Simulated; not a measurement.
## Pb(CN)2 in a box, plane waves

DFT PBE, spin-orbit coupling, plane waves, PAW, molecule in a box. The geometry was relaxed with Gaussian bases (TPSS; Pb def2-SVP with ECP60, C def2-SVP, N def2-SVP).

```yaml
crystal:
  lattice:
    - [9.37, 0.0, 0.0]
    - [0.0, 11.28, 0.0]
    - [0.0, 0.0, 14.19]
  atoms:
    - { symbol: Pb, position: [0.51998719, 0.6010133, 0.49993094] }
    - { symbol: C, position: [0.49247065, 0.4610594, 0.61670472] }
    - { symbol: "N", position: [0.48025614, 0.39893617, 0.68273784] }
    - { symbol: C, position: [0.49247065, 0.4610594, 0.38315715] }
    - { symbol: "N", position: [0.48025614, 0.39893617, 0.31712474] }
basis:
  ecutwfc: 420
  ecutrho_ratio: 4
kpoints:
  mp_grid: { grid: [1, 1, 1] }
hamiltonian:
  xc: pbe
scf:
  occupations: { method: gaussian, width: 0.01 }
output:
  forces: true
  eigenvalues: true
  populations: true
  write_density: true
  write_potential: true
  elf: true
  volumetric_format: npy
magnetization:
  noncollinear: true
  spin_orbit: true
```

Command:
```sh
dft run input.yaml --threads 2 --pin off --max-ram 5120MiB --backend cpu --events-out ev --progress --plain --runs-dir out
```
It took 14 s on 2 threads of INTEL(R) XEON(R) PLATINUM 8581C CPU @ 2.30GHz (Emerald Rapids), on a shared host, peak memory 1.8 GiB.

Question: How does the SCF go?

Answer: 
```
SCF iter   1: F=—  HF=-13216.771107 eV  |F-HF|=—  |Δ(HF+E_count)|=         —  Δρ=2.84e-2
preconditioner: auto → Resta (q_TF=auto, 1.437 Å⁻¹)  ε∞=1.2  [insulator: Δε(μ)=4.099 eV  Ē_g=10.761 eV  σ=0.010 eV  W_gap=1.00  n_
spin=Noncollinear: Resta preconditioning applied to the charge; magnetization (m_x, m_y, m_z) channels mix plain (no charge-respon
SCF iter   2: F=—  HF=-13211.569903 eV  |F-HF|=—  |Δ(HF+E_count)|=    5.20e0  Δρ=1.52e-2
SCF iter   3: F=—  HF=-13210.809846 eV  |F-HF|=—  |Δ(HF+E_count)|=   7.60e-1  Δρ=7.50e-3
...
SCF iter   5: F=—  HF=-13210.639865 eV  |F-HF|=—  |Δ(HF+E_count)|=   1.99e-2  Δρ=1.10e-3
SCF iter   6: F=—  HF=-13210.634003 eV  |F-HF|=—  |Δ(HF+E_count)|=   5.86e-3  Δρ=2.30e-4
SCF iter   7: F=—  HF=-13210.634038 eV  |F-HF|=—  |Δ(HF+E_count)|=   3.50e-5  Δρ=5.78e-5
SCF iter   8: F=—  HF=-13210.634042 eV  |F-HF|=—  |Δ(HF+E_count)|=   3.88e-6  Δρ=1.26e-5
SCF iter   9: F=-13210.634041 eV  HF=-13210.634042 eV  |F-HF|=7.12e-8  |Δ(HF+E_count)|=   5.07e-7  Δρ=1.84e-6
```

Question: Which levels lie next to the highest filled one (eV, counted from it)?

Answer: Filled: -0.76, -0.76, -0.72, -0.72, -0.65, -0.65, -0.29, -0.29, 0.00, 0.00. Empty: 2.72, 2.72, 5.39, 5.39, 5.99, 5.99, 6.74, 6.74.

Question: What forces are left at this geometry, relaxed with Gaussian bases (eV/Å)?

Answer: 
```
Pb  -0.04 -0.30  0.00
C   -0.05 -0.27  0.39
N    0.07  0.42 -0.57
C   -0.05 -0.27 -0.39
N    0.07  0.42  0.57
```

The highest of the empty levels listed lie near the vacuum level and may be states of the box.

The forces come from the other functional as well as from the basis.

No frequency check is given that shows the relaxed geometry to be a minimum.
